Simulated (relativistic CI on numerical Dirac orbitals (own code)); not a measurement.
## Calculated levels, Sg⁷⁹⁺

Method of calculation: Dirac-Coulomb-Breit CI, separate exchange-only KLI orbitals for each configuration, QED by a radiative potential, unscaled Slater integrals (own radial code, finite nucleus).

Configuration list (outside the closed core [Ne]): 3s2 3p6 3d9, 3s2 3p5 3d10, 3s 3p6 3d10, 3s2 3p6 3d8 4s, 3s2 3p6 3d8 4p, 3s2 3p6 3d8 4d, 3s2 3p4 3d10 4s, 3s2 3p5 3d9 4s, 3s2 3p6 3d8 4f, 3s2 3p4 3d10 4p, 3s2 3p6 3d7 4s2, 3s2 3p5 3d9 4p, 3s2 3p4 3d10 4d, 3s2 3p6 3d7 4s 4p, 3s 3p5 3d10 4s, 3s2 3p5 3d9 4d. Levels of other configurations are missing.

The lowest level is 3s2 3p6 3d9 2D_5/2, with 100 % of that term; Hund's rules for 3s2 3p6 3d9 give 2D with J = 5/2, in agreement.

| No. | Configuration | Term | J | E (10³ cm⁻¹) | % | jj configuration (%) |
| --- | --- | --- | --- | --- | --- | --- |
| 1 | 3s2 3p6 3d9 | 2D | 5/2 | 0.0 | 100 | 3d5/2^5 (100) |
| 2 | 3s2 3p6 3d9 | 2D | 3/2 | 2975.6 | 100 | 3d3/2^3 3d5/2^6 (100) |
| 3 | 3s2 3p5 3d10 | 2P° | 3/2 | 8037.7 | 100 | 3p3/2^3 (100) |
| 4 | 3s2 3p5 3d10 | 2P° | 1/2 | 24172.4 | 100 | 3p1/2 3p3/2^4 (100) |
| 5 | 3s 3p6 3d10 | 2S | 1/2 | 27725.1 | 100 | 3s (100) |
| 6 | 3d8(3F) 4s | 4F | 9/2 | 29527.8 | 83 | 3d5/2^4 4s (100) |
| 7 | 3d8(3F) 4s | 2F | 7/2 | 29572.2 | 61 | 3d5/2^4 4s (100) |
| 8 | 3d8(1D) 4s | 2D | 5/2 | 29661.9 | 48 | 3d5/2^4 4s (100) |
| 9 | 3d8(1D) 4s | 2D | 3/2 | 29685.6 | 49 | 3d5/2^4 4s (100) |
| 10 | 3d8(1S) 4s | 2S | 1/2 | 29951.4 | 57 | 3d5/2^4 4s (100) |
| 11 | 3d8(3F) 4p | 4D° | 7/2 | 31016.3 | 45 | 3d5/2^4 4p1/2 (100) |
| 12 | 3d8(3F) 4p | 2G° | 9/2 | 31031.9 | 41 | 3d5/2^4 4p1/2 (100) |
| 13 | 3d8(1D) 4p | 2P° | 3/2 | 31143.6 | 30 | 3d5/2^4 4p1/2 (100) |
| 14 | 3d8(1D) 4p | 2F° | 5/2 | 31152.2 | 39 | 3d5/2^4 4p1/2 (100) |
| 15 | 3d8(1S) 4p | 2P° | 1/2 | 31428.3 | 66 | 3d5/2^4 4p1/2 (100) |
| 16 | 3d8(3F) 4s | 4F | 7/2 | 32503.4 | 76 | 3d3/2^3 3d5/2^5 4s (100) |
| 17 | 3d8(3F) 4s | 4F | 5/2 | 32517.6 | 63 | 3d3/2^3 3d5/2^5 4s (100) |
| 18 | 3d8(3P) 4s | 4P | 5/2 | 32632.3 | 49 | 3d3/2^3 3d5/2^5 4s (100) |
| 19 | 3d8(3P) 4s | 4P | 3/2 | 32645.5 | 28 | 3d3/2^3 3d5/2^5 4s (100) |
| 20 | 3d8(1G) 4s | 2G | 9/2 | 32677.4 | 83 | 3d3/2^3 3d5/2^5 4s (100) |
| 21 | 3d8(1G) 4s | 2G | 7/2 | 32691.6 | 82 | 3d3/2^3 3d5/2^5 4s (100) |
| 22 | 3d8(3P) 4s | 4P | 3/2 | 32710.9 | 63 | 3d3/2^3 3d5/2^5 4s (100) |
| 23 | 3d8(3P) 4s | 2P | 1/2 | 32740.0 | 67 | 3d3/2^3 3d5/2^5 4s (100) |
| 24 | 3d8(3F) 4p | 4G° | 7/2 | 33986.4 | 54 | 3d3/2^3 3d5/2^5 4p1/2 (100) |
| 25 | 3d8(3F) 4p | 4F° | 5/2 | 34001.7 | 38 | 3d3/2^3 3d5/2^5 4p1/2 (100) |
| 26 | 3s2 3p6 3d8 4p | 2D° | 3/2 | 34114.0 | 26 | 3d3/2^3 3d5/2^5 4p1/2 (100) |
| 27 | 3d8(3P) 4p | 2D° | 5/2 | 34133.0 | 28 | 3d3/2^3 3d5/2^5 4p1/2 (100) |
| 28 | 3d8(1G) 4p | 2H° | 9/2 | 34153.6 | 61 | 3d3/2^3 3d5/2^5 4p1/2 (100) |
| 29 | 3d8(3P) 4p | 4P° | 1/2 | 34176.7 | 51 | 3d3/2^3 3d5/2^5 4p1/2 (100) |
| 30 | 3d8(1G) 4p | 2F° | 7/2 | 34193.6 | 53 | 3d3/2^3 3d5/2^5 4p1/2 (100) |
| 31 | 3d8(3P) 4p | 4D° | 3/2 | 34227.3 | 42 | 3d3/2^3 3d5/2^5 4p1/2 (100) |
| 32 | 3d8(3F) 4s | 4F | 3/2 | 35556.7 | 65 | 3d3/2^2 3d5/2^6 4s (100) |
| 33 | 3d8(3F) 4s | 2F | 5/2 | 35574.2 | 37 | 3d3/2^2 3d5/2^6 4s (100) |
| 34 | 3d8(1S) 4s | 2S | 1/2 | 35890.2 | 43 | 3d3/2^2 3d5/2^6 4s (100) |
| 35 | 3d8(3F) 4p | 4G° | 11/2 | 36905.0 | 82 | 3d5/2^4 4p3/2 (100) |
| 36 | 3d8(3F) 4p | 2D° | 5/2 | 36918.6 | 54 | 3d5/2^4 4p3/2 (94) |
| 37 | 3d8(3F) 4p | 4F° | 9/2 | 36927.5 | 53 | 3d5/2^4 4p3/2 (93) |
| 38 | 3d8(3F) 4p | 2F° | 7/2 | 36928.5 | 51 | 3d5/2^4 4p3/2 (95) |
| 39 | 3d8(1D) 4p | 2D° | 5/2 | 37008.2 | 51 | 3d5/2^4 4p3/2 (92) |
| 40 | 3d8(3F) 4p | 4G° | 5/2 | 37035.1 | 47 | 3d3/2^2 3d5/2^6 4p1/2 (100) |
| 41 | 3d8(1D) 4p | 2P° | 1/2 | 37061.5 | 58 | 3d5/2^4 4p3/2 (96) |
| 42 | 3d8(3P) 4p | 2P° | 3/2 | 37070.9 | 47 | 3d5/2^4 4p3/2 (94) |
| 43 | 3d8(1D) 4p | 2F° | 7/2 | 37075.9 | 47 | 3d5/2^4 4p3/2 (99) |
| 44 | 3d8(3F) 4p | 2D° | 3/2 | 37105.4 | 41 | 3d3/2^2 3d5/2^6 4p1/2 (100) |
| 45 | 3d8(1S) 4p | 2P° | 3/2 | 37330.9 | 52 | 3d5/2^4 4p3/2 (93) |

Energies count from the lowest computed level; ° marks odd parity. Percentages are summed over parent terms; the parents shown are those of the largest component, closed shells are left out there. Filled j subshells are mostly left out of the jj labels.

The mean weight of the leading LS term, summed over parents, in these 45 levels is 58 %, and that of the leading jj configuration (from the same eigenvectors) 99 %, so jj coupling describes them better and the LS labels are nominal.

At this charge energies of transitions that change n are usually good to better than 1 %, and those within a shell (Δn = 0) to a few per cent.

LS names give the leading component of a level, which can be under half, so a name can repeat, a term be missing and a line seem to break the LS rules.

The calculation behind this took 0.76 s (wall time) on one thread (processor not recorded).
